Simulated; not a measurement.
Reactions of C3H6OSe (`C=C[Se]CO`).

Isolated molecules relaxed with PBE0-D4/def2-TZVP; ΔE leaves out vibrations. CCSD(T)/CBS adds triple-zeta CCSD(T) − MP2 to the extrapolated MP2 energy (def2 sets, frozen cores). This one scheme is used for every species. Functionals use def2-TZVPP. def2 core potentials past Kr. For As, Se, Sn outer-core shells are correlated without core-valence functions, which leaves a few kJ/mol of doubt a bond. Scalar relativity is left out up to krypton. Each species was taken in one conformer, which may not be the lowest.

```
                                                                         reaction  CCSD(T)/CBS(def2) (kcal/mol)
                                `C=C[Se]CO` + `CC(C)CF` → `OC[Se]CF` + `C=CC(C)C`                           1.2
`C=C[Se]CO` + `[CH3][SnH]([CH3])[CH3]` → `C=C[Se][Sn]([CH3])([CH3])[CH3]` + CH₃OH                         -29.9
                  `C=C[Se]CO` + `C[SiH2]C[AsH2]` → `C=C[Se][SiH2]C` + `OCC[AsH2]`                         -14.1
                                   `C=C[Se]CO` + `C=CCO` → `C=CCOC=C` + `OC[SeH]`                             ?
                                      `C=C[Se]CO` + `BC=C` → `B[Se]C=C` + `C=CCO`                         -20.4
                          `C=C[Se]CO` + `CCC[SiH2]O` → `C=C[Se][SiH2]O` + `CCCCO`                         -18.7
                                       `C=C[Se]CO` + `CCS` → `C=CSCC` + `OC[SeH]`                             ?
          `C=C[Se]CO` + `CN([SiH3])[SiH2]Cl` → `C[Se]CO` + `C=CN([SiH3])[SiH2]Cl`                          -4.6
                          `C=C[Se]CO` + `N=C[SiH2]N` → `C=C[Se]C=N` + `N[SiH2]CO`                          -1.0
                                      `C=C[Se]CO` + `CCCC` → `C=C[Se]CC` + `CCCO`                             ?
```

(1) Fill in the missing values. (Best estimate.)

Largest T1 diagnostic: 0.013, for `B[Se]C=C`.

## Answers

(1) Computed: `C=C[Se]CO` + `C=CCO` → `C=CCOC=C` + `OC[SeH]`: +4.1 kcal/mol; `C=C[Se]CO` + `CCS` → `C=CSCC` + `OC[SeH]`: -0.8 kcal/mol; `C=C[Se]CO` + `CCCC` → `C=C[Se]CC` + `CCCO`: -1.5 kcal/mol.

Wall times of runs on species here (6 to 19 atoms): PBE0-D4/def2-TZVPP single point (29 runs), 1.2 to 16 s each on 2 to 4 threads, plus one NVIDIA H100 GPU for 5 of the runs; PBE0-D4/def2-TZVP relaxation (29 runs), 6 s to 4.2 min each on 2 to 4 threads, plus one NVIDIA H100 GPU for 5 of the runs; CCSD(T)/def2-TZVPP single point (29 runs), 4.5 s to 17 min each on 2 to 4 threads, plus one NVIDIA H100 GPU for 6 of the runs; PBE0-D4/def2-TZVP vibrational analysis (17 runs), 29 s to 8.1 min each on 2 to 4 threads. They ran on various AMD EPYC, Arm Neoverse and Intel Xeon processors (where recorded). Some hosts and some GPUs were shared, so the times are rough. The program was a development build.
